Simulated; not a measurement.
hafnium atom (Hf), triplet (core potentials on Hf); HF/def2-TZVP.

This input is right and runs as meant.

Input for the program:
Input:
```yaml
crystal:
  periodic: [false, false, false]
  atoms:
    - {symbol: Hf, position_ang: [0.00000000, 0.00000000, 0.00000000]}
basis:
  gaussian:
    orbitals: def2-TZVP
hamiltonian:
  xc: hf
magnetization: {spin_polarized: true, initial_magnetization: 2}
```

It converges to -47.36787 Eh.

Edit:
```diff
 crystal:
-  periodic: [false, false, false]
+  periodic: [true, true, true]
   atoms:
```

**Question.** What does the program do after this edit?

**Answer.** periodic was left true beside a Gaussian basis. The program stops before any SCF cycle: `Error: YAML parse error: error: line 2 column 3: crystal: missing field 'lattice' (a structure is typed as 'lattice' and 'atoms', a molecule's as 'atoms' in Å alone, or read from a run's directory, 'checkpoint')`.

Edit:
Input:
```diff
   gaussian:
-    orbitals: def2-TZVP
+    orbitals_basis: def2-TZVP
 hamiltonian:
```

**Question.** What happens when this is run?

**Answer.** A key is misspelt. The program stops before any SCF cycle: `Error: YAML parse error: error: line 7 column 5: unknown field 'orbitals_basis', expected one of orbitals, fitting, final_grid, nuclear_model, ghost_atoms, point_charges, symmetry_tolerance_ang, pivot_positions_ang, initial_orbitals, maximum_overlap, occupatio`.

Edit:
Input:
```diff
   atoms:
-    - {symbol: Hf, position_ang: [0.00000000, 0.00000000, 0.00000000]}
+    - {symbol: Hf, position: [0.00000000, 0.00000000, 0.00000000]}
 basis:
```

**Question.** Predict the outcome of the edited job.

**Answer.** position was typed without its unit. The program stops before any SCF cycle: `Error: invalid value for 'crystal.atoms': an atom of a molecule in open space has symbol and position_ang alone`.
